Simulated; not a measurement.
Reactions of `CN[Si](F)(F)NC`.

Calculated with an electronic-structure code (gas phase, PBE0-D4/def2-TZVP geometries, no zero-point term in ΔE). CCSD(T)/CBS is the MP2 limit (def2-TZVPP, def2-QZVPP) plus CCSD(T) − MP2 in def2-TZVPP, frozen cores. This one scheme is used for every species. Functionals use def2-TZVPP. For Ge, Mg outer-core shells are correlated without core-valence functions, which leaves a few kJ/mol of doubt a bond. Scalar relativity is left out up to krypton. One conformer a species, not always the lowest.

```tsv
reaction	ωB97X-V (kcal/mol)	r2SCAN-D4 (kcal/mol)	ωB97M-V (kcal/mol)	MP2/CBS(def2) (kcal/mol)
`CN[Si](F)(F)NC` + `[NH2][Al]([OH])[SH]` → `CN[Si](N)(F)F` + `C[NH][Al]([OH])[SH]`	0.9	0.6	0.9	0.6
`CN[Si](F)(F)NC` + `OBF` → `CN[Si](F)(F)F` + `CNBO`	-10.0	-10.9	-10.1	-11.2
`CN[Si](F)(F)NC` + `c1c[nH]cn1` → `Cc1ncc[nH]1` + `CN[Si](N)(F)F`	-13.9	-14.8	-14.3	-15.4
`CN[Si](F)(F)NC` + `[OH][Mg][O][SiH3]` → `C[O][Mg][O][SiH3]` + `CN[Si](N)(F)F`	4.1	3.7	4.3	4.9
`CN[Si](F)(F)NC` + `N[SiH3]` → `C[SiH2]N` + `CN[Si](N)(F)F`	-19.3	-21.0	-20.5	-21.7
`CN[Si](F)(F)NC` + `C[O][GeH2][Cl]` → `CN[Si](F)(F)OC` + `C[NH][GeH2][Cl]`	-7.0	-7.2	-7.1	-7.9
`CN[Si](F)(F)NC` + `NC(N)O` → `CN[Si](N)(F)F` + `CNC(N)O`	-3.8	-3.9	-3.9	-4.1
`CN[Si](F)(F)NC` + `C=CF` → `CN[Si](F)(F)F` + `C=CNC`	-26.0	-28.0	-26.1	-29.9
`CN[Si](F)(F)NC` + `CON` → `CN[Si](F)(F)OC` + `CNN`	-22.1	-21.9	-22.1	-24.1
`CN[Si](F)(F)NC` + `CCC(C(C)=O)C(C)=O` → `CC(=O)C(C(C)=O)C(C)C` + `CN[Si](N)(F)F`	-10.1	-10.7	-10.8	-12.7
```

Problem. Give the CCSD(T)/CBS values in the same order. (An estimate is asked.)

Solution. Computed: 0.7, -11.0, -14.6, 4.1, -20.7, -7.8, -4.0, -27.8, -23.0, -11.5 kcal/mol.

Largest T1 diagnostic: 0.014, for `CCC(C(C)=O)C(C)=O`.

Wall-clock times of runs on species here (5 to 24 atoms): PBE0-D4/def2-TZVPP single point (24 runs), 0.6 to 16 s each on 2 to 5 threads, plus one NVIDIA H100 GPU for 4 of the runs; PBE0-D4/def2-TZVP vibrational analysis (18 runs), 15 s to 10 min each on 2 to 4 threads. They ran on various AMD EPYC, Arm Neoverse and Intel Xeon processors (where recorded). Some hosts and some GPUs were shared, and the program was a development build.
